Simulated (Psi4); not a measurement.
Cl₃OSi (SMILES [O][Si](Cl)(Cl)Cl), doublet, geometry from GFN2-xTB; M06-2X/def2-SVP (Psi4).

A correct input:

Psi4 was given this input:
```
memory 2 GB

molecule mol {
0 2
O 
Si 1 1.521905
Cl 2 2.075520 1 115.527884
Cl 2 2.075520 1 115.527884 3 -120.000000
Cl 2 2.075520 1 115.527884 4 -120.000000
}

set {
  basis def2-svp
  reference uks
}

energy('m06-2x')
print_variables()
```

It converges to -1744.73634 Eh.

Edit:
```diff
 Cl 2 2.075520 1 115.527884
-Cl 2 2.075520 1 115.527884 3 -120.000000
+Cl 2 2.075520 2 115.527884 3 -120.000000
 Cl 2 2.075520 1 115.527884 4 -120.000000
```

Task: Predict the outcome of the edited job.

Result: Row 4 names one atom for both the bond and the angle. The program stops before any SCF cycle: `Fatal Error: Atom used multiple times on line`.

Edit:
```diff
 set {
-  basis def2-svp
+  basis def-svp
   reference uks
```

Task: What happens when this is run?

Result: The basis name is misspelt as def-svp. The program stops before any SCF cycle: `psi4.driver.qcdb.exceptions.BasisSetNotFound: BasisSet::construct: Unable to find a basis set for atom 1 for key BASIS among:`.

Edit:
```diff
 Cl 2 2.075520 1 115.527884 4 -120.000000
+symmetry d2h
 }
```

Task: What happens when this is run?

Result: A point group was forced that the molecule lacks. The program stops before any SCF cycle: `Fatal Error: User specified point group (D2h) is not a subgroup of the highest`.

Edit:
```diff
   reference uks
+  docc [37, 1]
 }
```

Task: What does the program do after this edit?

Result: docc doesn't fit the electrons and irreps. The program stops before any SCF cycle: `Fatal Error: Got 38 alpha electrons, expected 37.`.
